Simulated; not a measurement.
The cluster C22⁺. Charge 1, multiplicity 2. Geometry r2SCAN-D4/def2-SVP.

```
atom    x (Å)    y (Å)    z (Å)
  C1   2.7271   1.2990  -0.1148
  C2  -1.9384  -1.0588  -1.5838
  C3   2.8235   1.6197   1.2331
  C4   2.1411   2.2003  -2.3737
  C5  -2.6563  -1.4253  -0.4300
  C6  -1.7344  -0.3111  -2.7285
  C7   0.3217  -0.4275   2.7695
  C8  -0.9868  -0.9263   2.8387
  C9  -3.3303  -1.1780   1.9799
 C10  -0.1360  -1.1752   1.6894
 C11   0.0630   1.3341  -3.5185
 C12   2.0624   0.0604  -0.3105
 C13   2.7657   2.0781  -1.3001
 C14  -3.3388  -1.4675   0.7217
 C15   1.3230   0.4978   2.9898
 C16   1.1133   1.9323  -3.1911
 C17  -2.3032  -1.1546   2.7707
 C18  -0.9492   0.4929  -3.2729
 C19   1.1148  -0.7252  -0.2401
 C20  -0.0500  -1.3118   0.2977
 C21  -1.2131  -1.4559  -0.4836
 C22   2.1807   1.1025   2.2570
```

HSE06 is defined as in plane-wave codes, on full-range PBE exchange. Single mean-field runs in def2-TZVP are fitted with def2-universal-jkfit. At PBE0-D4/def2-SVP the charge 1 doublet is spin-contaminated (final ⟨S²⟩ up to 0.88, 0.75 for a pure state). Another isomer (doublet) lies 0.95 eV lower at PBE0-D4/def2-TZVP; other spin states weren't run for this one.

**Question.** Estimate the α-spin orbital energies around the gap (eV) with PBE-D4/def2-SVP, PBE-D4/def2-TZVP, PBE0-D4/def2-SVP, PBE0-D4/def2-TZVP, HSE06-D4/def2-TZVP.

**Answer.** 
| orbital | PBE-D4/def2-SVP | PBE-D4/def2-TZVP | PBE0-D4/def2-SVP | PBE0-D4/def2-TZVP | HSE06-D4/def2-TZVP |
| --- | --- | --- | --- | --- | --- |
| HOMO−9 | -12.29 | -12.23 | -13.58 | -13.46 | -13.06 |
| HOMO−8 | -12.02 | -12.00 | -13.27 | -13.20 | -12.79 |
| HOMO−7 | -11.88 | -11.86 | -13.12 | -13.04 | -12.64 |
| HOMO−6 | -11.53 | -11.50 | -12.63 | -12.55 | -12.16 |
| HOMO−5 | -11.18 | -11.16 | -12.37 | -12.28 | -11.89 |
| HOMO−4 | -10.50 | -10.46 | -11.46 | -11.37 | -11.00 |
| HOMO−3 | -10.01 | -10.00 | -11.21 | -11.15 | -10.76 |
| HOMO−2 | -9.97 | -9.95 | -10.94 | -10.87 | -10.50 |
| HOMO−1 | -9.82 | -9.79 | -10.78 | -10.70 | -10.33 |
| HOMO | -9.68 | -9.66 | -10.55 | -10.47 | -10.12 |
| LUMO | -8.68 | -8.63 | -7.94 | -7.84 | -8.21 |
| LUMO+1 | -8.11 | -8.08 | -7.54 | -7.47 | -7.81 |
| LUMO+2 | -7.50 | -7.47 | -6.96 | -6.87 | -7.20 |
| LUMO+3 | -7.27 | -7.31 | -6.51 | -6.49 | -6.85 |
| LUMO+4 | -7.18 | -7.19 | -6.25 | -6.26 | -6.65 |
| LUMO+5 | -6.04 | -6.06 | -5.21 | -5.15 | -5.53 |
| β HOMO | -9.75 | -9.72 | -10.52 | -10.45 | -10.11 |
| β LUMO | -8.68 | -8.65 | -7.94 | -7.85 | -8.22 |

Time and hardware: 5 timed runs behind this (inputs of 22 atoms) took 5.5 to 11 s of wall time each (median 7.5 s), on one NVIDIA H100 GPU, with 2 threads of AMD EPYC 7R13. Of these: PBE-D4/def2-SVP single point, 5.5 s; PBE0-D4/def2-SVP single point, 6 s; PBE-D4/def2-TZVP single point, 7.5 s; PBE0-D4/def2-TZVP single point, 11 s. Launch command: `dft run in.yaml --threads 2 --pin off --events-out ev --progress --plain --max-ram 22528MiB --backend cuda --devices 0, --max-vram 18GiB`. Each time covers all that its run computed. The hosts and some GPUs were shared, so the times are rough. The program was a development build.
